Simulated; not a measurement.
Species: Rf III. Configuration: [Rn] 5f13 6d1 7s1.5 7p0.5 (fractional occupations, a model configuration). All-electron calculation, scalar-relativistic Kohn-Sham, SCAN, spin-unpolarised, spherical densities, finite nucleus; meta-GGA in the generalised Kohn-Sham scheme; Fermi nuclear charge, rms radius 5.95 fm (estimated from 0.836 A^(1/3) + 0.57 fm). Program: a radial shooting solver on a logarithmic mesh with Libxc functionals.

Normalised radial functions P(r) = r R(r), r in bohr:

r,6p,7s
0.0004819,0.0012,0.0276
0.0007788,0.0026,0.0365
0.001259,0.0054,0.0468
0.002034,0.0114,0.0571
0.003287,0.0233,0.0637
0.005312,0.0464,0.0597
0.008516,0.0860,0.0354
0.01376,0.1436,-0.0168
0.02224,0.1903,-0.0782
0.03594,0.1414,-0.0803
0.05809,-0.0811,0.0394
0.09388,-0.2603,0.1262
0.1517,0.0696,-0.0774
0.2452,0.3357,-0.1216
0.3962,-0.3554,0.2376
0.6403,-0.2261,-0.0944
1.027,0.8497,-0.3415
1.659,0.8131,0.3754
2.681,0.2155,0.7023
4.333,0.0157,0.2944
7.002,0.0001,0.0252
11.32,0.0000,0.0002

6p: eigenvalue -56.544 eV, 4 radial nodes at r = 0.0503, 0.142, 0.322, 0.707 bohr, <r> = 1.42 bohr, 90 % of the charge inside 2.05 bohr. 7s: eigenvalue -22.062 eV, 6 radial nodes at r = 0.0121, 0.0514, 0.133, 0.288, 0.595, 1.34 bohr, <r> = 2.75 bohr, 90 % of the charge inside 3.92 bohr.

The run behind this took 0.26 s of wall time on one thread (processor not recorded).
